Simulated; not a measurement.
Basis-set extrapolation for CH$_{6}$AlBO (`OB[CH2][AlH2]`) (PBE0-D4/def2-TZVP geometry, frozen core). Multiplicity 1, RHF reference.

|  | def2-TZVPP | def2-QZVPP |
| --- | --- | --- |
| HF | -382.939577 | -382.953569 |
| MP2 correlation | -0.599635 | -0.642588 |
| CCSD(T) correlation | -0.661020 | not run |

Energies in hartree. Use E(X) = E(∞) + A·exp(−7.88·√X) for Hartree–Fock and E(X) = E(∞) + B·X^(−2.97) for correlation, with X = 3 and 4, and add CCSD(T) minus MP2 of the smaller set to the MP2 limit.

What is the CCSD(T) energy at the basis-set limit?

HF limit: -382.953569 + (-0.013992) × 0.13774 = -382.95550. MP2 limit: -0.642588 + (-0.042953) × 0.74074 = -0.67441. Higher-order term: -0.661020 − (-0.599635) = -0.06139. Total: -383.69130 hartree, 2.47 eV below CCSD(T)/def2-TZVPP.

Wall times of runs on this molecule (10 atoms): PBE0-D4/def2-TZVPP single point, 3.6 s; PBE0-D4/def2-TZVP vibrational analysis, 2.6 min. They ran on 2 threads of Arm Neoverse V1. The hosts were shared, so the times are rough. The program was a development build.
